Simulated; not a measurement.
Exchange energies: the exact (Fock) value of the Kohn-Sham orbitals and density-functional approximations, in hartree. Species: Ge3+ [Ar] 3d10 4s1; Si3+ [Ne] 3s1. Calculated with a radial shooting solver on a logarithmic mesh with Libxc functionals: non-relativistic Kohn-Sham, r2SCAN, spin-polarised, spherical densities, point nucleus; meta-GGA in the generalised Kohn-Sham scheme. Every spin shell is full or empty, so the densities are truly spherical. Functionals are evaluated on that one density, not self-consistently.

| functional | Ge3+ | Si3+ |
|---|---|---|
| exact | -76.6647 | -19.4991 |
| LDA | -72.266 | -17.849 |
| B88 | -76.806 | -19.495 |
| PBE | -76.429 | -19.382 |
| revPBE | -76.599 | -19.479 |
| RPBE | -76.659 | -19.509 |
| WC | -75.956 | -19.160 |
| AM05 | -72.670 | -18.078 |
| SOGGA | -74.711 | -18.770 |
| B86b | -76.811 | -19.510 |
| APBE | -77.102 | -19.613 |
| SCAN | -76.905 | -19.555 |
| MS2 | -76.439 | -19.531 |
| TASK | -74.791 | -18.958 |
| MVS | -76.748 | -19.461 |

Timing: of two timed runs behind this, the shorter took 0.13 s of wall time and the longer 0.18 s, on one thread (processor not recorded).
